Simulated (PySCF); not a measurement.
## Static response to an electric field

Species: C7H9FS.
Cartesian coordinates in Å at the PBE0-D3(BJ)/def2-SVP level; atoms count from 1:
```xyz
18
C7H9FS angstrom
F      2.7461   -0.8024   -1.8066
C      2.8751   -0.6499   -0.4858
C      1.8988   -0.2086    0.2999
C      0.5219    0.1845   -0.1208
C     -0.1356   -0.5431   -1.3016
C     -1.6034   -0.1459   -1.1738
C     -1.8518   -0.1957    0.3337
C     -0.5264    0.1243    0.9787
S     -0.2725    0.3531    2.5631
H      3.8717   -0.9260   -0.1311
H      2.1235   -0.1086    1.3661
H      0.5375    1.2669   -0.3812
H      0.3175   -0.2828   -2.2664
H     -0.0159   -1.6313   -1.1663
H     -1.7450    0.8824   -1.5462
H     -2.2820   -0.7945   -1.7456
H     -2.6558    0.4539    0.7089
H     -2.1146   -1.2210    0.6514
```

Level: wB97X-D/def2-SVPD (PySCF), static field, nuclei fixed, core orbitals frozen in the response. The polarisability tensor in these axes (au):

```
x   111.66  -4.34  -4.44
y    -4.34  76.94   8.88
z    -4.44   8.88 118.54
```

**Question.** Diagonalise the tensor; give its mean and Δα, where Δα² is half the sum of the squared differences of the eigenvalues.

**Answer.** Principal values 74.81, 109.48 and 122.84 au; mean 102.38 au = 15.17 Å³ = 16.88 × 10⁻⁴⁰ C²·m²/J; Δα = 42.94 au (42 % of the mean).

**Question.** What is the dipole moment, and where does it point?

**Answer.** (-0.69, -0.23, -1.85) D, 1.99 D in size, pointing from the negative to the positive side. Measured along this direction, the outermost atoms are S9 at the negative end and H16 at the positive end.

**Question.** What molar refraction does this α imply?

**Answer.** Lorentz–Lorenz: R = (4π/3)N_A α = 2.5225 cm³/(mol·Å³) × 15.17 Å³ = 38.3 cm³/mol, in the limit of long wavelengths.

**Question.** Find the Langevin capture rate constant for NO+ (29.998 u) meeting this molecule (144.041 u), k = 2.342 × 10⁻⁹ cm³/s × √(α in Å³ / reduced mass in u).

**Answer.** The reduced mass is 24.83 u, so k = 1.83 × 10⁻⁹ cm³/s. The formula leaves out the permanent dipole, which adds to the capture rate.

**Question.** What depolarisation ratio follows for Rayleigh scattering of linearly polarised light, taking the static tensor?

**Answer.** ρ = 3Δα²/(45ᾱ² + 4Δα²) = 5531.4/(471654 + 7375.2) = 0.0115.

**Question.** Sum over states: ᾱ = Σ f/ω², ω in Eh. What share falls to these 6 lowest TDDFT singlets (eV, f)? 2.61, 0.0000; 5.17, 0.0534; 5.67, 0.1925; 6.25, 0.0104; 6.49, 0.0093; 6.63, 0.1234.

**Answer.** They add up to 8.35 au, 8.2 % of the 102.38 au; the largest single term is 4.43 au, from the state at 5.67 eV. Terms in order: 0.00, 1.48, 4.43, 0.20, 0.16, 2.08 au. Higher excitations give the rest. The strengths listed sum to 0.389.

**Question.** What would n − 1 = 2πNα be for an ideal gas of these molecules at 273.15 K and 1 atm, electronic part alone?

**Answer.** N = p/kT = 2.6868 × 10¹⁹ cm⁻³, so n − 1 = 2π × N × 15.17 × 10⁻²⁴ cm³ = 2561 × 10⁻⁶ at long wavelengths, for an ideal gas.

One conformer (not necessarily the lowest) at the PBE0-D3(BJ)/def2-SVP geometry, without solvent, vibrations or thermal averaging.

The run behind these numbers computed excited states as well. The run took about 3 min of CPU time (grids of density and orbitals included) (one thread, shared machine).

wB97X-D is run here without its empirical dispersion term; that term would change no orbital, density or response property at a fixed geometry.
